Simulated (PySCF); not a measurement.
One of the candidates below gave these computed data.

All candidates are C6H14SSi2.

* NMR, other nuclei: isotropic shieldings of nuclei other than C and H, by class: 396 (1 Si), 413 (1 Si), 493 (1 S) ppm [GIAO PBE0/pcSseg-1]
* 1H NMR: chemical shifts (computed TMS as zero) by class: 4.60 (1 H), 4.58 (3 H), 4.31 (1 H), 2.36 (1 H), 1.72 (1 H), 1.71 (3 H), 1.54 (1 H), 0.16 (3 H) ppm [GIAO PBE0/pcSseg-1]
* Rotational structure: rotational constants A, B, C: 2.016, 0.485, 0.454 GHz [GFN2-xTB]
* 13C NMR: chemical shifts (computed TMS as zero) by class: 91.7 (1 C), 83.6 (1 C), 45.7 (1 C), 33.8 (1 C), 33.7 (1 C), -7.2 (1 C) ppm [GIAO PBE0/pcSseg-1]
* Dipole: 1.12 D [PBE0/pcSseg-1]

Electronic properties: PySCF, gas phase, density fitting. Levels stand in brackets. Geometry: GFN2-xTB, one conformer, isolated molecule. GFN2-xTB frequencies show an imaginary mode (35i cm⁻¹), so this geometry is no minimum at that level. Each NMR value is the plain mean over a class of atoms that symmetry, rotation or inversion makes alike.

Question: Which candidate is it?
A. `CC#CC[SiH2][SiH2]SCC`
B. `CC#C[SiH2]C[SiH2]SCC`
C. `C#C[C@@](C)(C[SiH2]C)S[SiH3]`

Answer: C. It is `C#C[C@@](C)(C[SiH2]C)S[SiH3]`. Numbering: `[CH:1]#[C:2][C@@:3]([CH3:4])([CH2:5][SiH2:6][CH3:7])[S:8][SiH3:9]`. Its formula, C6H14SSi2, gives 2 degrees of unsaturation: 0 rings and 2 π bonds in the structure found. 6 carbons fall into 6 classes; from least to most shielded: alkyne carbon [C2] (91.7 ppm), terminal alkyne carbon [C1] (83.6 ppm), sp3 carbon bound to sulfur [C3] (45.7 ppm), sp3 carbon bound to silicon [C5] (33.8 ppm), methyl carbon [C4] (33.7 ppm), Si-methyl carbon [C7] (-7.2 ppm). Hydrogen classes from least to most shielded: 1 H on an SiH2 silicon, Si6 (4.60 ppm), 3 H on an SiH3 silicon, Si9 (4.58 ppm), 1 H on an SiH2 silicon, Si6 (4.31 ppm), 1 H on a terminal alkyne carbon, C1 (2.36 ppm), 1 H on an sp3 carbon bound to silicon, C5 (1.72 ppm), 3 H on a methyl carbon, C4 (1.71 ppm, a mean of values up to 0.6 ppm apart in this geometry), 1 H on an sp3 carbon bound to silicon, C5 (1.54 ppm), 3 H on an Si-methyl carbon, C7 (0.16 ppm). The other shieldings belong to: 396 ppm, SiH2 silicon [Si6]; 413 ppm, SiH3 silicon [Si9]; 493 ppm, sulfur bonded to C and Si [S8]. The optimised geometry has point group C1 and is an asymmetric top.

The others, at the same levels:
- `CC#C[SiH2]C[SiH2]SCC` fails: its computed 13C shifts are 113.8 (1 C), 83.6 (1 C), 32.1 (1 C), 21.1 (1 C), 6.1 (1 C), -5.6 (1 C) ppm, 1H shifts are 5.00 (2 H), 4.57 (2 H), 2.55 (2 H), 2.07 (3 H), 1.27 (3 H), 0.25 (2 H) ppm and rotational constant A is 3.756 GHz (against 2.016 GHz).
- `CC#CC[SiH2][SiH2]SCC` fails: its computed 13C shifts are 82.9 (1 C), 81.9 (1 C), 33.6 (1 C), 18.5 (1 C), 4.9 (1 C), 1.8 (1 C) ppm, 1H shifts are 4.61 (2 H), 4.09 (2 H), 2.52 (2 H), 1.96 (3 H), 1.71 (2 H), 1.32 (3 H) ppm and rotational constant A is 4.348 GHz (against 2.016 GHz).

Each candidate is one conformer, not necessarily the lowest. Dipoles, sizes and rotational constants follow the conformer. The torsions of the flexible species, by atom-mapped SMILES:
- `[CH:1]#[C:2][C@@:3]([CH3:4])([CH2:5][SiH2:6][CH3:7])[S:8][SiH3:9]`: C2–C3–C5–Si6 -62°, C3–C5–Si6–C7 166°, C2–C3–S8–Si9 50°
- `[CH3:1][C:2]#[C:3][SiH2:4][CH2:5][SiH2:6][S:7][CH2:8][CH3:9]`: C3–Si4–C5–Si6 -170°, Si4–C5–Si6–S7 -60°, C5–Si6–S7–C8 157°, Si6–S7–C8–C9 71°
- `[CH3:1][C:2]#[C:3][CH2:4][SiH2:5][SiH2:6][S:7][CH2:8][CH3:9]`: C3–C4–Si5–Si6 -172°, C4–Si5–Si6–S7 -150°, Si5–Si6–S7–C8 -162°, Si6–S7–C8–C9 -69°

Timing: 3 timed runs behind this (PBE0/pcSseg-1 NMR shielding; inputs of 23 atoms) took 95 s to 3.2 min of wall time each, on one thread of various Arm Neoverse and Intel Xeon processors. The hosts were shared with other jobs.
